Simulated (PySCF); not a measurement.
The calculation used core-valence-separated Tamm–Dancoff BHandHLYP/aug-pcX-1 (pcseg-1 on H, def2-SVPD on Si) in PySCF, non-relativistic, gas phase, PBE0-D3(BJ)/def2-SVP geometry. Absolute energies from this functional tend to lie a few eV below measured edges; no shift was applied.

Main lines of an unknown, eV (oscillator strength): C K: 284.9 (0.011), 285.4 (0.021), 285.6 (0.022), 285.7 (0.021), 285.7 (0.014); N K: 399.6 (0.020), 401.0 (0.006), 401.3 (0.006), 401.4 (0.013), 401.6 (0.004). Listed: the first five lines at most of each edge with a tenth or more of its strongest line's intensity; roots within 0.03 eV on the same or equivalent atoms are summed. Only the lowest roots were sought, and the top ones are left out.

Question: Which candidate gives them?
A. `[SiH3]NCC1CC1`
B. `CN(C)[SiH]1CC1`
C. `CN[C@@H]1CC[SiH2]1`
D. `N1[SiH2]CC[C@@H]1C`

Answer: C. 

- `CN[C@@H]1CC[SiH2]1`: C K: 284.9 (0.011), 285.4 (0.021), 285.6 (0.022), 285.7 (0.021), 285.7 (0.014); N K: 399.6 (0.020), 401.0 (0.006), 401.3 (0.006), 401.4 (0.013), 401.6 (0.004). First C line listed at 284.9 eV, hole on the sp3 carbon bound to silicon; first N line listed at 399.6 eV, hole on the secondary amine nitrogen.
- `C[C@H]1CC[SiH2]N1`: C K: 285.1 (0.010), 285.2 (0.010), 285.6 (0.013), 285.6 (0.017), 285.7 (0.025); N K: 399.0 (0.012), 399.9 (0.015), 400.6 (0.009), 400.7 (0.010), 401.3 (0.006). First C line listed at 285.1 eV, hole on the sp3 carbon bound to silicon; first N line listed at 399.0 eV, hole on the silicon-bound nitrogen.
- `[SiH3]NCC1CC1`: C K: 285.6 (0.016), 285.7 (0.022), 286.0 (0.015), 286.0 (0.024), 286.4 (0.020); N K: 399.1 (0.012), 400.2 (0.025), 400.8 (0.003), 400.9 (0.009), 401.2 (0.005). First C line listed at 285.6 eV, hole on the three-membered-ring carbon; first N line listed at 399.1 eV, hole on the silicon-bound nitrogen.
- `CN(C)[SiH]1CC1`: C K: 285.0 (0.052), 285.5 (0.034), 285.7 (0.044), 286.2 (0.023), 286.3 (0.016); N K: 400.0 (0.013), 400.4 (0.002), 401.2 (0.003), 401.4 (0.011), 401.5 (0.008). First C line listed at 285.0 eV, hole on the sp3 carbon bound to silicon; first N line listed at 400.0 eV, hole on the silicon-bound nitrogen.

One conformer each; other structures than these candidates weren't tested.

The values belong to the conformer `[CH3:1][NH:2][C@@H:3]1[CH2:4][CH2:5][SiH2:6]1`: C1–N2–C3–C4 178°.

Timing: 4 timed runs behind this (inputs of 17 atoms) took 40 to 68 s of wall time each, on one thread of Arm Neoverse N1 or Intel Xeon at 2.5 GHz (where recorded). Some hosts were shared, so the times are rough.
